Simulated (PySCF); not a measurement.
# Orbital levels and atomic charges

System: C36H52 (flake graphane).

Cartesian coordinates (Å):
```
  1 C    -1.263    0.726   -0.243
  2 C    -2.526    1.450    0.240
  3 C    -3.794    0.730   -0.242
  4 C    -3.794   -0.730    0.240
  5 C    -2.526   -1.450   -0.241
  6 C    -1.264   -0.725    0.241
  7 C     2.518    2.906   -0.238
  8 C     1.256    3.614    0.246
  9 C     0.000    2.899   -0.240
 10 C     0.000    1.447    0.240
 11 C     1.264    0.726   -0.243
 12 C     2.526    1.450    0.240
 13 C     3.794    0.729   -0.241
 14 C     1.263   -0.725    0.242
 15 C     2.525   -1.451   -0.240
 16 C     3.794   -0.731    0.241
 17 C    -5.031   -1.493   -0.242
 18 C    -5.020   -2.937    0.243
 19 C    -3.765   -3.644   -0.246
 20 C    -2.518   -2.906    0.238
 21 C     0.000   -1.446   -0.241
 22 C     0.000   -2.898    0.240
 23 C     1.255   -3.614   -0.246
 24 C     2.517   -2.907    0.238
 25 C     5.032   -1.494   -0.241
 26 C     3.764   -3.645   -0.245
 27 C     5.019   -2.938    0.245
 28 C    -1.255    3.614    0.247
 29 C    -2.517    2.907   -0.238
 30 C     5.020    2.937   -0.243
 31 C     3.764    3.644    0.246
 32 C     5.032    1.492    0.242
 33 C    -1.256   -3.613   -0.246
 34 C    -3.764    3.644    0.247
 35 C    -5.019    2.938   -0.243
 36 C    -5.032    1.493    0.241
 37 H    -1.264    0.726   -1.340
 38 H    -2.526    1.447    1.336
 39 H    -3.796    0.730   -1.339
 40 H    -3.795   -0.728    1.337
 41 H    -2.526   -1.448   -1.338
 42 H    -1.264   -0.723    1.338
 43 H     2.518    2.908   -1.334
 44 H     1.255    3.646    1.339
 45 H     1.254    4.646   -0.113
 46 H     0.000    2.901   -1.337
 47 H     0.000    1.444    1.337
 48 H     1.264    0.725   -1.340
 49 H     2.525    1.446    1.337
 50 H     3.797    0.729   -1.338
 51 H     1.263   -0.723    1.339
 52 H     2.524   -1.448   -1.337
 53 H     3.795   -0.730    1.338
 54 H    -5.058   -1.476   -1.335
 55 H    -5.939   -1.012    0.123
 56 H    -5.043   -2.952    1.336
 57 H    -5.911   -3.456   -0.118
 58 H    -3.767   -3.676   -1.338
 59 H    -3.744   -4.675    0.116
 60 H    -2.520   -2.907    1.335
 61 H     0.001   -1.444   -1.337
 62 H     0.000   -2.899    1.337
 63 H     1.254   -3.645   -1.339
 64 H     1.252   -4.646    0.113
 65 H     2.517   -2.909    1.335
 66 H     5.060   -1.477   -1.334
 67 H     5.939   -1.013    0.125
 68 H     3.767   -3.675   -1.338
 69 H     3.744   -4.675    0.116
 70 H     5.042   -2.952    1.337
 71 H     5.909   -3.457   -0.116
 72 H    -1.255    3.643    1.339
 73 H    -1.253    4.646   -0.111
 74 H    -2.518    2.909   -1.335
 75 H     5.044    2.951   -1.335
 76 H     5.910    3.457    0.118
 77 H     3.767    3.674    1.339
 78 H     3.744    4.674   -0.115
 79 H     5.059    1.475    1.335
 80 H     5.940    1.012   -0.123
 81 H    -1.255   -3.645   -1.338
 82 H    -1.252   -4.645    0.114
 83 H    -3.766    3.675    1.339
 84 H    -3.743    4.675   -0.114
 85 H    -5.043    2.954   -1.335
 86 H    -5.910    3.458    0.119
 87 H    -5.060    1.475    1.333
 88 H    -5.939    1.013   -0.127
```

Method: PBE0/6-31G*, gas phase, PySCF, fitting set def2-universal-JFIT up to Ne and JKFIT beyond, grid level 1.

**Question.** Give the orbital energies near the gap.

**Answer.** 
```csv
orbital,eV
HOMO-4,-7.65
HOMO-3,-7.49
HOMO-2,-7.13
HOMO-1,-6.54
HOMO,-6.42
LUMO,1.85
LUMO+1,2.55
LUMO+2,2.84
LUMO+3,2.94
```

**Question.** Give the partial charges of the non-hydrogen atoms.

**Answer.** 
```tsv
atom	Mulliken	IAO	Hirshfeld
C1	-0.14	-0.11	-0.02
C2	-0.13	-0.11	-0.02
C3	-0.13	-0.10	-0.02
C4	-0.13	-0.10	-0.02
C5	-0.13	-0.11	-0.02
C6	-0.14	-0.11	-0.02
C7	-0.14	-0.10	-0.02
C8	-0.31	-0.25	-0.06
C9	-0.15	-0.10	-0.02
C10	-0.13	-0.11	-0.02
C11	-0.14	-0.11	-0.02
C12	-0.13	-0.11	-0.02
C13	-0.13	-0.10	-0.02
C14	-0.14	-0.11	-0.02
C15	-0.13	-0.11	-0.02
C16	-0.13	-0.10	-0.02
C17	-0.33	-0.25	-0.06
C18	-0.33	-0.25	-0.06
C19	-0.32	-0.25	-0.06
C20	-0.14	-0.10	-0.02
C21	-0.13	-0.11	-0.02
C22	-0.15	-0.10	-0.02
C23	-0.31	-0.25	-0.06
C24	-0.14	-0.10	-0.02
C25	-0.33	-0.25	-0.06
C26	-0.32	-0.25	-0.06
C27	-0.33	-0.25	-0.06
C28	-0.31	-0.25	-0.06
C29	-0.14	-0.10	-0.02
C30	-0.33	-0.25	-0.06
C31	-0.32	-0.25	-0.06
C32	-0.33	-0.25	-0.06
C33	-0.31	-0.25	-0.06
C34	-0.32	-0.25	-0.06
C35	-0.33	-0.25	-0.06
C36	-0.33	-0.25	-0.06
```

Time and hardware: the PySCF run behind this (88 atoms in its input) took 60 s on 4 threads of Intel Xeon 6975P-C, with a peak memory of 2.9 GiB. The host was shared with other jobs, which can slow a run.
